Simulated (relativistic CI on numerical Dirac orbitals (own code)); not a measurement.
## Sensitivity of the levels of Fl LXI to α and to the nuclear radius

Calculated at this level of theory: Dirac-Coulomb-Breit CI, KLI orbitals optimised for each configuration, derivatives by finite differences, unscaled Slater integrals, QED left out (own radial code, finite nucleus).

CI space (outside the closed core [Ar] 3d10 4p6 4d10): 4s2.4f8, 4s.4f9, 4f10. Levels of other configurations are missing.

With x = (α/α₀)² − 1 an excitation energy changes as ω = ω₀ + qx; K = 2q/ω₀ is the relative enhancement. Terms are leading LS components, so labels can repeat. The field-shift factor is F = δν/δ⟨r²⟩ for the transition from the lowest level.

Lowest level 4s2.4f8 3H_6.

| Level | ω₀ (cm⁻¹) | q (cm⁻¹) | F (GHz/fm²) |
| --- | --- | --- | --- |
| 4s2.4f8 3F_4 | 17260 | 542 | 1.1 |
| 4s2.4f8 3P_2 | 81963 | 12920 | 10.7 |
| 4s2.4f8 3P_0 | 180223 | 49820 | 31.6 |
| 4s2.4f8 5G_5 | 311236 | 341600 | 151 |
| 4s2.4f8 7F_6 | 312695 | 329600 | 147 |
| 4s2.4f8 5D_3 | 330952 | 343300 | 153 |
| 4s2.4f8 5D_4 | 352961 | 329600 | 150 |
| 4s2.4f8 3M_10 | 353008 | 310200 | 146 |
| 4s2.4f8 3I_7 | 364560 | 321200 | 149 |
| 4s2.4f8 5D_1 | 371261 | 354100 | 160 |
| 4s2.4f8 3K_8 | 385598 | 319900 | 151 |
| 4s2.4f8 3G_5 | 393662 | 327800 | 154 |
| 4s2.4f8 3L_9 | 394891 | 315500 | 151 |
| 4s2.4f8 3H_6 | 408331 | 322500 | 154 |
| 4s2.4f8 3H_5 | 410186 | 325900 | 154 |
| 4s2.4f8 3F_3 | 413035 | 334500 | 157 |
| 4s2.4f8 3I_7 | 424662 | 320100 | 155 |
| 4s2.4f8 3F_2 | 430658 | 336500 | 159 |
| 4s2.4f8 3P_2 | 456775 | 335700 | 161 |
| 4s2.4f8 5D_3 | 465827 | 339600 | 164 |
| 4s2.4f8 3H_4 | 467349 | 335000 | 163 |
| 4s2.4f8 3H_6 | 468446 | 330400 | 162 |
| 4s2.4f8 3K_8 | 473512 | 325000 | 161 |

At this charge energies of transitions that change n are usually good to better than 1 %, and those within a shell (Δn = 0) to a few per cent.

(1) Which transition from the lowest level has the largest |K|?

Results:

(1) 4s2.4f8 5G_5 at 311236 cm⁻¹, K = 2.2.
